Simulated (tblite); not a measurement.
Method: GFN2-xTB as coded in tblite; computed harmonic values from a numerical Hessian at the method's own geometry, unscaled. Against measured fundamentals such values can be off by several per cent, at times by over 20. Modes of hydrogen on phosphorus, silicon and sulfur can be 10 to 20 % off. One conformer each. Thermal functions are those of the rigid rotor and harmonic oscillator, without mixing of conformers.

Question: Order these by their heat capacity Cp at 298.15 K, highest first (cal/(mol K)).
A. `C[C@@H](F)CC#N`
B. `[H]/N=C(\C)C(=C)F`
C. `S[SiH2]NC1CC1`
D. `Cc1nnn([SiH3])c1C1CC1`
E. `COCC[PH2+]C`

Answer: D (42.9), E (33.3), C (32.8), B (25.4), A (24.6).

| SMILES | atoms | mass (u) | symmetry number | modes under 300 cm⁻¹ | ZPE (kcal/mol) | S translation (cal/(mol K)) | S rotation | S vibration | S | Cp |
| --- | --- | --- | --- | --- | --- | --- | --- | --- | --- | --- |
| Cc1nnn([SiH3])c1C1CC1 | 21 | 153.07 | 1 | 9 | 100.5 | 41.0 | 30.0 | 34.8 | 105.9 | 42.9 |
| COCC[PH2+]C | 18 | 107.06 | 1 | 7 | 95.0 | 39.9 | 27.5 | 23.7 | 91.2 | 33.3 |
| S[SiH2]NC1CC1 | 15 | 119.02 | 1 | 5 | 70.4 | 40.3 | 28.3 | 24.4 | 93.0 | 32.8 |
| [H]/N=C(\C)C(=C)F | 12 | 87.05 | 1 | 3 | 57.5 | 39.3 | 26.5 | 14.8 | 80.6 | 25.4 |
| C[C@@H](F)CC#N | 12 | 87.05 | 1 | 3 | 58.2 | 39.3 | 26.8 | 14.6 | 80.7 | 24.6 |

Entropies and Cp are for 298.15 K and 1 bar.

Run times: 3 of the runs behind this (GFN2-xTB harmonic vibrations; inputs of 12 to 18 atoms) took 0.23 to 0.77 s of wall time each, on one thread of various AMD EPYC and Arm Neoverse processors. The hosts were shared, so the times are rough.
